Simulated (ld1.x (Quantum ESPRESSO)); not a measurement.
## Scattering properties, PAW potential for boron

boron, PAW, made with ld1.x (Quantum ESPRESSO) 7.5 (PBEsol, scalar-relativistic). Core [He], reference 2s2 2p1. Waves: 2s (bound): rcut 1.35, rcutus 1.45 bohr; 2s channel at 0.5 Ry: rcut 1.35, rcutus 1.45 bohr; 2p (bound): rcut 3.35, rcutus 4.35 bohr; 2p channel at 1.1 Ry: rcut 3.35, rcutus 4.35 bohr. Local part: all-electron potential smoothed inside 1.65 bohr (lloc = -2). Core correction: Bessel-smoothed model core, default radius (core density twice the valence density). Augmentation charge: PSQ, inside the norm-conserving radii.

The phase is arctan(r·u′/u) with u = r·R(r), unwrapped; energies in Ry, scanned from -3 to 5 Ry. A pole is an energy at which the radial function vanishes at the test radius. The pseudo phase is shifted by a multiple of π to meet the all-electron one at the reference energy, and phase errors are pseudo minus all-electron; the curves can meet again beyond the range given. Levels narrower than the energy grid can be missing from the lists of poles.

| channel | radius (bohr) | reference energy (Ry) | poles, all-electron | poles, pseudo | unbroken range about the reference energy with phases within 0.05 rad | phase error 1 Ry above the reference energy (rad) |
| --- | --- | --- | --- | --- | --- | --- |
| s | 4.70 | -0.69 | -0.66, 1.02, 3.58 | -0.66, 1.02, 3.58 | the whole range | +0.000 |
| p | 4.70 | -0.26 | -0.20, 1.20, 3.52 | -0.20, 1.20, 3.83 | below 2.0 | +0.002 |

Phases in the s channel:

```tsv
E (Ry)	all-electron	pseudo
-3.00	1.444	1.444
-2.76	1.438	1.438
-2.52	1.432	1.432
-2.28	1.424	1.424
-2.04	1.415	1.415
-1.80	1.403	1.403
-1.56	1.389	1.389
-1.32	1.368	1.368
-1.08	1.337	1.337
-0.84	1.253	1.253
-0.60	-1.733	-1.733
-0.36	-1.876	-1.876
-0.12	-2.038	-2.038
0.12	-2.565	-2.565
0.36	-4.024	-4.024
0.60	-4.497	-4.497
0.84	-4.647	-4.647
1.08	-4.730	-4.730
1.32	-4.796	-4.796
1.56	-4.873	-4.873
1.80	-5.006	-5.006
2.04	-5.442	-5.443
2.28	-7.068	-7.069
2.52	-7.570	-7.570
2.76	-7.705	-7.705
3.00	-7.770	-7.770
3.24	-7.811	-7.811
3.48	-7.842	-7.842
3.72	-7.869	-7.869
3.96	-7.895	-7.895
4.20	-7.924	-7.925
4.44	-7.962	-7.963
4.68	-8.021	-8.023
4.92	-8.146	-8.153
```

Run time: the run behind this took 1.3 s of wall time on one thread (processor not recorded).
